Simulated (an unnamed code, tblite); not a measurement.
InCl3 adduct: gap (eV) at several levels, gas phase, relaxed structures; the unnamed code, xTB through tblite. Core potentials for In in the def2 sets, no spin–orbit coupling. The structures are stationary points that may keep the symmetry of their start.

```tsv
species	state	geometry	GFN1-xTB	GFN2-xTB	PBE-D4/def2-SVP	PBE-D4/def2-TZVP	PBE0-D4/def2-SVP	PBE0-D4/def2-TZVP
In(H2S)Cl3 (InH2SCl3)	singlet	B3LYP-D4/def2-SVP	4.34	3.24	4.12	4.18	6.43	6.48
In(SeMe2)Cl3 (C2H6Cl3InSe)	singlet	B3LYP-D4/def2-SVP	4.13	3.20	4.14	4.09	6.24	6.15
In(PMe3)Cl3 (C3H9Cl3InP)	singlet	PBE0-D4/def2-SVP	4.44	3.86	4.52	4.46	6.68	6.59
In(IMe)Cl3 (C5H8Cl3InN2)	singlet	PBE-D4/def2-SVP	4.25	3.53	4.25	4.41	6.59	6.72
```

Q: Estimate the rows for In(pzH)Cl3 (C3H4Cl3InN2) (singlet, PBE-D4/def2-SVP geometry); In(py)Cl3 (C5H5Cl3InN) (singlet, PBE-D4/def2-SVP geometry).

A: 
```csv
species,state,geometry,GFN1-xTB,GFN2-xTB,PBE-D4/def2-SVP,PBE-D4/def2-TZVP,PBE0-D4/def2-SVP,PBE0-D4/def2-TZVP
In(pzH)Cl3 (C3H4Cl3InN2),singlet,PBE-D4/def2-SVP,4.39,3.41,4.31,4.36,6.65,6.68
In(py)Cl3 (C5H5Cl3InN),singlet,PBE-D4/def2-SVP,3.37,2.67,3.45,3.63,5.78,5.95
```

Over the 6 species that have every level, the mean is 4.15 at GFN1-xTB, 3.32 at GFN2-xTB, 4.13 at PBE-D4/def2-SVP, 4.19 at PBE-D4/def2-TZVP, 6.40 at PBE0-D4/def2-SVP, 6.43 at PBE0-D4/def2-TZVP. Orbital gaps grow with the share of exact exchange and aren't one observable across functionals.
